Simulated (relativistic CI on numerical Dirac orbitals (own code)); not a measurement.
Ds¹⁰⁰⁺: computed level list

Computed by Dirac-Coulomb-Breit CI, separate exchange-only KLI orbitals for each configuration, QED by a radiative potential, unscaled Slater integrals (own radial code, finite nucleus).

Configurations in the expansion (outside the closed core 1s2): 2s2.2p6, 2s2.2p5.3s, 2s2.2p5.3p, 2s2.2p5.3d, 2s.2p6.3s, 2s2.2p5.4s, 2s.2p6.3p, 2s2.2p5.4p, 2s2.2p4.3s2, 2s2.2p5.4d, 2s2.2p5.4f, 2s.2p6.3d, 2s2.2p4.3s.3p, 2s2.2p5.5s, 2s2.2p4.3s.3d, 2s2.2p5.5p, 2s2.2p4.3p2, 2s2.2p5.5d, 2s2.2p5.5f, 2s2.2p5.5g, 2s2.2p4.3p.3d, 2s2.2p4.3d2, 2s.2p5.3s2, 2s.2p6.4s, 2s.2p6.4p, 2s.2p5.3s.3p, 2s.2p6.4d, 2s.2p6.4f, 2s.2p5.3s.3d, 2s.2p5.3p2, 2s.2p5.3p.3d, 2s.2p6.5s, 2s.2p6.5p, 2s.2p6.5d, 2s.2p6.5f, 2s.2p6.5g. Levels of other configurations are missing.

| No. | Configuration | Term | J | E (10³ cm⁻¹) | % | Landé g | Lifetime (s) | jj configuration (%) |
| --- | --- | --- | --- | --- | --- | --- | --- | --- |
| 1 | 2s2.2p6 | 1S | 0 | 0 | 100 |  |  | closed (100) |
| 2 | 2s2.2p5.3s | 3P° | 2 | 142883 | 100 | 1.426 | 5.71e-12 | 2p3/2^3 3s (100) |
| 3 | 2s2.2p5.3s | 1P° | 1 | 143017 | 67 | 1.077 | 7.85e-16 | 2p3/2^3 3s (100) |
| 4 | 2s2.2p5.3p | 3D | 2 | 145132 | 50 | 1.092 | 1.09e-13 | 2p3/2^3 3p1/2 (100) |
| 5 | 2s2.2p5.3p | 3P | 1 | 145151 | 50 | 1.415 | 3.89e-13 | 2p3/2^3 3p1/2 (100) |
| 6 | 2s2.2p5.3p | 3D | 3 | 167828 | 100 | 1.275 | 8.60e-15 | 2p3/2^3 3p3/2 (100) |
| 7 | 2s2.2p5.3p | 1P | 1 | 167848 | 56 | 1.272 | 8.65e-15 | 2p3/2^3 3p3/2 (100) |
| 8 | 2s2.2p5.3p | 3P | 2 | 168031 | 67 | 1.275 | 7.72e-15 | 2p3/2^3 3p3/2 (100) |
| 9 | 2s2.2p5.3p | 1S | 0 | 168870 | 66 |  | 7.60e-15 | 2p3/2^3 3p3/2 (100) |
| 10 | 2s2.2p5.3d | 3P° | 0 | 169983 | 100 |  | 1.18e-14 | 2p3/2^3 3d3/2 (100) |
| 11 | 2s2.2p5.3d | 3F° | 3 | 170024 | 53 | 1.008 | 1.17e-14 | 2p3/2^3 3d3/2 (100) |
| 12 | 2s2.2p5.3d | 3P° | 1 | 170087 | 57 | 1.038 | 8.13e-16 | 2p3/2^3 3d3/2 (100) |
| 13 | 2s2.2p5.3d | 3D° | 2 | 170188 | 54 | 1.011 | 1.15e-14 | 2p3/2^3 3d3/2 (100) |
| 14 | 2s2.2p5.3d | 3F° | 4 | 174270 | 100 | 1.199 | 4.81e-13 | 2p3/2^3 3d5/2 (100) |
| 15 | 2s2.2p5.3d | 1D° | 2 | 174394 | 47 | 1.173 | 1.76e-13 | 2p3/2^3 3d5/2 (100) |
| 16 | 2s2.2p5.3d | 3D° | 3 | 174518 | 71 | 1.192 | 4.61e-13 | 2p3/2^3 3d5/2 (100) |
| 17 | 2s2.2p5.3d | 1P° | 1 | 174855 | 62 | 1.077 | 6.88e-17 | 2p3/2^3 3d5/2 (100) |
| 18 | 2s2.2p5.4s | 3P° | 2 | 216971 | 100 | 1.432 | 1.69e-15 | 2p3/2^3 4s (100) |
| 19 | 2s2.2p5.4s | 1P° | 1 | 217014 | 67 | 1.071 | 9.59e-16 | 2p3/2^3 4s (100) |
| 20 | 2s2.2p5.4p | 3D | 2 | 217868 | 50 | 1.098 | 1.40e-15 | 2p3/2^3 4p1/2 (100) |
| 21 | 2s2.2p5.4p | 3P | 1 | 217876 | 50 | 1.408 | 1.39e-15 | 2p3/2^3 4p1/2 (100) |
| 22 | 2s2.2p5.3s | 3P° | 0 | 223106 | 100 |  | 1.11e-13 | 2p1/2 2p3/2^4 3s (100) |
| 23 | 2s2.2p5.3s | 3P° | 1 | 223116 | 67 | 1.241 | 3.05e-15 | 2p1/2 2p3/2^4 3s (100) |
| 24 | 2s2.2p5.3p | 3D | 1 | 225172 | 74 | 0.574 | 1.15e-13 | 2p1/2 2p3/2^4 3p1/2 (100) |
| 25 | 2s2.2p5.3p | 3P | 0 | 226008 | 61 |  | 2.48e-14 | 2p1/2 2p3/2^4 3p1/2 (93) |
| 26 | 2s2.2p5.4p | 3D | 3 | 227132 | 100 | 1.283 | 5.47e-15 | 2p3/2^3 4p3/2 (100) |
| 27 | 2s2.2p5.4p | 1P | 1 | 227133 | 56 | 1.281 | 4.68e-15 | 2p3/2^3 4p3/2 (100) |
| 28 | 2s2.2p5.4p | 3P | 2 | 227210 | 67 | 1.283 | 5.39e-15 | 2p3/2^3 4p3/2 (100) |
| 29 | 2s2.2p5.4p | 1S | 0 | 227572 | 61 |  | 8.51e-15 | 2p3/2^3 4p3/2 (93) |
| 30 | 2s2.2p5.4d | 3P° | 0 | 227947 | 100 |  | 1.67e-15 | 2p3/2^3 4d3/2 (100) |
| 31 | 2s2.2p5.4d | 3F° | 3 | 227961 | 53 | 1.016 | 1.75e-15 | 2p3/2^3 4d3/2 (100) |
| 32 | 2s2.2p5.4d | 3P° | 1 | 227984 | 57 | 1.041 | 1.00e-15 | 2p3/2^3 4d3/2 (100) |
| 33 | 2s2.2p5.4d | 3D° | 2 | 228021 | 54 | 1.018 | 1.76e-15 | 2p3/2^3 4d3/2 (100) |
| 34 | 2s2.2p5.4d | 3F° | 4 | 229798 | 100 | 1.208 | 1.38e-15 | 2p3/2^3 4d5/2 (100) |
| 35 | 2s2.2p5.4d | 1D° | 2 | 229844 | 47 | 1.186 | 1.38e-15 | 2p3/2^3 4d5/2 (100) |
| 36 | 2s2.2p5.4d | 3D° | 3 | 229892 | 71 | 1.202 | 1.39e-15 | 2p3/2^3 4d5/2 (100) |
| 37 | 2s2.2p5.4d | 1P° | 1 | 230011 | 61 | 1.105 | 1.79e-16 | 2p3/2^3 4d5/2 (100) |
| 38 | 2s2.2p5.4f | 3G | 4 | 230195 | 53 | 0.993 | 6.39e-16 | 2p3/2^3 4f5/2 (100) |
| 39 | 2s2.2p5.4f | 3D | 1 | 230207 | 100 | 0.531 | 6.42e-16 | 2p3/2^3 4f5/2 (100) |
| 40 | 2s2.2p5.4f | 3F | 2 | 230235 | 50 | 0.879 | 6.35e-16 | 2p3/2^3 4f5/2 (100) |
| 41 | 2s2.2p5.4f | 3F | 3 | 230248 | 50 | 0.960 | 6.39e-16 | 2p3/2^3 4f5/2 (100) |
| 42 | 2s.2p6.3s | 3S | 1 | 230336 | 100 | 1.907 | 6.71e-16 | 2s 3s (100) |
| 43 | 2s.2p6.3s | 1S | 0 | 231008 | 99 |  | 6.51e-16 | 2s 3s (99) |
| 44 | 2s2.2p5.4f | 3G | 5 | 231022 | 100 | 1.163 | 6.85e-16 | 2p3/2^3 4f7/2 (100) |
| 45 | 2s2.2p5.4f | 1D | 2 | 231054 | 58 | 1.058 | 6.51e-16 | 2p3/2^3 4f7/2 (100) |

Energies count from the lowest computed level; ° marks odd parity; lifetimes are radiative, by E1, M1, E2, M2 decay to levels of this space only. Filled j subshells are mostly left out of the jj labels.

The mean weight of the leading LS term, summed over parents, in these 45 levels is 71 %, and that of the leading jj configuration (from the same eigenvectors) 100 %, so jj coupling describes them better and the LS labels are nominal.

At this charge energies of transitions that change n are usually good to better than 1 %, and those within a shell (Δn = 0) to a few per cent.

LS names give the leading component of a level, which can be under half, so a name can repeat, a term be missing and a line seem to break the LS rules.

The run behind this took 4.6 s on one thread (processor not recorded).
